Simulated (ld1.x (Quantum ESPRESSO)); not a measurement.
**Transferability test, TM potential for Ge (Z = 32)**

```
Element                 : germanium (Ge)
Generator               : ld1.x (Quantum ESPRESSO) 7.5
Type                    : norm-conserving Troullier–Martins (Kleinman–Bylander form)
Functional              : LDA (PZ)
Relativity              : scalar-relativistic
Frozen core             : [Ar]
Valence charge          : 14
Reference configuration : 3d10 4s2 4p1 (charge +1)
Partial waves           : 4s (bound): rc 1.75 bohr; 3d (bound): rc 0.90 bohr; 4p (bound): rc 1.95 bohr
Local potential         : the p channel
Core correction         : none
```

Energies are relative to the spin-unpolarised reference configuration 3d10 4s2 4p1; without spin polarisation the order of configurations can differ from experiment. Spin-polarised rows fill each open shell by Hund’s rule, majority spin first. Not all tests gave a result: 6 of 9 tests not solved or not reliable. Left out of the table: 3d10 4s2 4p0 (solver errors, printed error -4.5 meV); 3d10 4s2 4p2.3 (solver errors, printed error +1.2 meV); 3d9 4s2 4p3 (solver errors, printed error -1.0 eV); 3d10 4s1 4p2 (solver errors, printed error -1.3 meV); 3d10 4s0 4p0 (solver errors, printed error +37 meV); 3d10 4s2 4p1 (spin-polarised) (solver errors, printed error +3.3 meV). The frozen-core shift is the all-electron ΔE with the core orbitals held at their reference shape minus the fully relaxed ΔE.

| valence configuration | charge | ΔE all-electron (eV) | error AE − PS (meV) | frozen-core shift (meV) |
| --- | --- | --- | --- | --- |
| 3d10 4s2 4p2 | 0 | -7.636 | +1.0 | -0.7 |
| 3d10 4s1 4p0 | +3 | 50.934 | -9.3 | n/a |
| 3d10 4s2 4p2 (spin-polarised) | 0 | -8.200 | +9.3 | -0.5 |

A variational frozen-core shift is positive and of second order in the change. This column holds negative values, so the frozen-core run of ld1.x carries numerical noise or an error of first order here, and the column gives no more than the rough size of the effect.

Note: ghost state, extra bound levels that the all-electron valence spectrum of the same l lacks: s at -3899.9 eV. A true bound ghost makes a file unfit for plane-wave use.

Cost: the run behind this needed 3.9 s of wall time on one thread (processor not recorded).
